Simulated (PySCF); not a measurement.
C8H8F2O.
Numbering: `[CH2:1]=[C:2]([CH3:3])[C@@:4]1([F:5])[CH2:6][C:7](=[O:8])[CH:9]=[C:10]1[F:11]` (hydrogens: H12, H13 on C1; H14, H15, H16 on C3; H17, H18 on C6; H19 on C9)

Method: PBE0-D3(BJ)/def2-SVP geometry optimisation, gas phase in PySCF.

(1) Give the optimised bond lengths and angles.

Answers

(1) 
```csv
bond,length (Å)
C1=C2,1.334
C2–C3,1.498
C2–C4,1.515
C4–F5,1.380
C4–C6,1.533
C6–C7,1.527
C7=O8,1.204
C7–C9,1.475
C9=C10,1.338
C10–F11,1.310
C4–C10,1.512
C1–H12,1.091
C1–H13,1.093
"C3–H14, C3–H15, C3–H16",1.101
C6–H17,1.098
C6–H18,1.100
C9–H19,1.089
```

Bonds in one row agree within 0.01 Å and their mean is given. A selection of angles:
```csv
angle,degrees
C1–C2–C3,123.6
C1–C2–C4,120.0
C3–C2–C4,116.3
C2–C4–F5,109.8
C2–C4–C6,114.3
C2–C4–C10,111.7
F5–C4–C6,110.5
F5–C4–C10,108.0
C6–C4–C10,102.2
C4–C6–C7,106.1
C6–C7–O8,125.3
C6–C7–C9,107.7
O8–C7–C9,126.9
C7–C9–C10,108.3
C9–C10–F11,126.8
C4–C10–C9,115.1
C4–C10–F11,118.0
```

Torsions: C1–C2–C4–F5 -5° (synperiplanar); C2–C4–C6–C7 113° (anticlinal); C4–C6–C7–O8 -173° (antiperiplanar); C6–C7–C9–C10 -3° (synperiplanar); C7–C9–C10–F11 -179° (antiperiplanar); C2–C4–C10–C9 -117° (anticlinal).

The 5-membered ring C4–C6–C7–C9–C10 has internal angles of 102.2° to 115.1°; it is slightly puckered (a soft mode that the optimisation may not have finished), 0.03 Å rms from its mean plane, widest ring torsion 7°. The 2 C–F bonds span 1.310 Å (C10–F11, drawn single) to 1.380 Å (C4–F5, drawn single), a spread of 0.070 Å. Of the pairs four or more bonds apart, F5···H12 is among the closest relative to their van der Waals radii: 2.28 Å, 85 % of the sum of Bondi's values. The 8 C–C bonds span 1.334 Å (C1=C2, drawn double) to 1.533 Å (C4–C6, drawn single), a spread of 0.199 Å.

Point group: C1 (no symmetry element, even within 0.4 Å). Not checked by PBE0-D3(BJ)/def2-SVP frequencies. The numbers are those of one conformer.

Cost: about 5 min of CPU time on one thread; the machine was shared, so the figure is rough. This is the geometry optimisation.
